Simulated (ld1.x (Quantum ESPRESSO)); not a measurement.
# How hard is this Ga (Z = 31) TM potential?

gallium (Ga), norm-conserving Troullier–Martins (Kleinman–Bylander form), made with ld1.x (Quantum ESPRESSO) 7.5 (PBE, scalar-relativistic). Core [Ne], reference 3s2 3p6 3d10 4s2 4p1. Waves: 3p (bound): rc 0.70 bohr; 3d (bound): rc 0.75 bohr; 3s (bound): rc 1.00 bohr. Local part: the s channel. Core correction: Bessel-smoothed model core, default radius (core density twice the valence density).

Occupied shells without a wave of their own: 4p, 4s. They enter only through the test configuration that unscreens the potential, and ld1.x also counts them in the model core charge.

The pseudo-atom Hamiltonian at the reference potential is diagonalised in spherical Bessel functions j_l(qr) that vanish at 20 bohr, with q² up to the cutoff. All-electron valence levels (Ry): 3p -7.2660, 4p -0.1896, 3d -1.4078, 3s -10.8870, 4s -0.6577.

Task: How do the lowest levels (Ry) of each channel move with the cutoff, and are there ghosts?

Result:

| cutoff (Ry) | p #1 | p #2 | d #1 | s #1 | s #2 | f #1 | Σ f·Δε (mRy) |
| --- | --- | --- | --- | --- | --- | --- | --- |
| 8 | -1.6508 | -0.0271 | 0.0466 | -8.3681 | -0.3985 | 0.1018 | 54115.9 |
| 25 | -5.1575 | -0.1113 | 0.0451 | -10.7163 | -0.6928 | 0.1018 | 27692.2 |
| 50 | -6.9096 | -0.1750 | 0.0383 | -10.7895 | -0.7301 | 0.1018 | 16826.6 |
| 100 | -7.2440 | -0.1978 | -0.1633 | -10.8815 | -0.7349 | 0.1018 | 12587.9 |
| 180 | -7.2605 | -0.1990 | -1.0173 | -10.8864 | -0.7356 | 0.1018 | 3936.4 |
| 400 | -7.2661 | -0.1994 | -1.4074 | -10.8870 | -0.7358 | 0.1018 | 0.0 |

Result: no extra level below or beside the all-electron valence levels (p, d, s, f tested); 10 mRy is reached at over 300 Ry and 1 mRy at over 300 Ry.

The potential misses its own reference levels by up to 1.1 eV, so it is not fit for use. ld1.x takes every shell without a wave as core, so the model core holds the 4p, 4s electrons as well and exchange and correlation see them twice. This cancels in the reference configuration, but the file is broken for other ones, and its errors say nothing about a proper core correction. 2 of 7 tests not solved or not reliable.

Time and hardware: the run behind this needed 1.7 s of wall time on one thread (processor not recorded).
